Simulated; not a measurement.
A set of 12 reactions (isomerisation), with CCSD(T)/CBS values in kJ/mol:

| reaction | ΔE |
| --- | --- |
| `NC#C[O][GeH3]` → `N=C1[CH2][GeH2][O]1` | -206.7 |
| `BC[SiH](C)F` → `B[Si](C)(C)F` | 50.0 |
| `C[CH2][AlH][OH]` → `CC[O][AlH2]` | 75.2 |
| `CCC(C)(C)O` → `CC(C)C(C)O` | 9.2 |
| `Clc1ccc2ccccc2c1` → `Clc1cccc2ccccc12` | 0.3 |
| `OCO[SiH2]S` → `CS[SiH](O)O` | -201.9 |
| `F[C@@H]1C=C[C@H]1F` → `C=C(F)/C=C/F` | -37.0 |
| `[SiH3]C[SiH]1CO1` → `C=CO[SiH2][SiH3]` | -5.1 |
| `N/C=C\S` → `CSC=N` | -7.1 |
| `C#CC(=C)[SiH3]` → `C=C1[SiH2]C1=C` | 45.1 |
| `NC#C[O][GeH3]` → `C=[N][GeH]1[CH2][O]1` | -68.7 |
| `B[SiH2]C(F)Cl` → `C[SiH2]B(F)Cl` | -415.1 |

Program: an electronic-structure code. Geometries: PBE0-D4/def2-TZVP. ΔE: electronic, gas phase. CCSD(T)/CBS is the MP2 limit (def2-TZVPP, def2-QZVPP) plus CCSD(T) − MP2 in def2-TZVPP, frozen cores. Double bonds are as drawn, so ΔE can hold a change between cis and trans. Functionals use def2-TZVPP. B3LYP here is the variant with VWN-RPA as its local correlation; programs differ in this. For Ge outer-core shells are correlated without core-valence functions, which leaves a few kJ/mol of doubt a bond. Scalar relativity is left out up to krypton. One conformer a species, not always the lowest.

Give the mean, mean absolute and largest difference (level minus CCSD(T)/CBS, kJ/mol) for: PBE-D4, r2SCAN-D4, B3LYP-D4, ωB97X-V, ωB97M-V, B2PLYP, PBE, PBE0, B3LYP, HF/def2-TZVPP, CCSD(T)/def2-TZVPP, HF/def2-QZVPP, HF/CBS(def2), CCSD/CBS(def2). (An estimate is asked.)

The program gave:
```
             level  mean  mean absolute  largest
            PBE-D4  -2.0            6.5    -31.9
         r2SCAN-D4  -3.0            5.9    -23.0
          B3LYP-D4   0.0            9.1    -21.8
           ωB97X-V   1.9            6.0     14.4
           ωB97M-V   2.6            4.1     14.4
            B2PLYP   0.7            5.7     16.2
               PBE  -1.6            7.2    -31.5
              PBE0   0.3            5.8    -26.1
             B3LYP   0.6           10.5     24.3
     HF/def2-TZVPP   5.5           17.6     50.9
CCSD(T)/def2-TZVPP  -0.2            2.3      9.0
     HF/def2-QZVPP   5.5           17.5     50.8
      HF/CBS(def2)   5.5           17.5     50.8
    CCSD/CBS(def2)   1.6            2.6      8.7
```

The largest T1 diagnostic in the set is 0.015, for `C=[N][GeH]1[CH2][O]1` (customary mark 0.02).

CCSD(T)/CBS is a level of theory with its own doubt, and the functionals carry their triple-zeta basis error, so these figures describe this set and don't rank the functionals.

Wall-clock times of runs on species here (9 to 18 atoms): PBE-D4/def2-TZVPP single point (23 runs), 1.4 to 21 s each on 2 to 4 threads, plus one NVIDIA H100 GPU for 4 of the runs; r2SCAN-D4/def2-TZVPP single point (23 runs), 2 to 20 s each on 2 to 4 threads, plus one NVIDIA H100 GPU for 4 of the runs; MP2/def2-QZVPP single point (23 runs), 4.3 to 41 s each on 2 to 4 threads, plus one NVIDIA H100 GPU for 4 of the runs; CCSD(T)/def2-TZVPP single point (23 runs), 8.6 s to 4.2 min each on 2 to 4 threads, plus one NVIDIA H100 GPU for 4 of the runs. They ran on various AMD EPYC, Arm Neoverse and Intel Xeon processors (where recorded). Some hosts and some GPUs were shared, and the program was a development build.
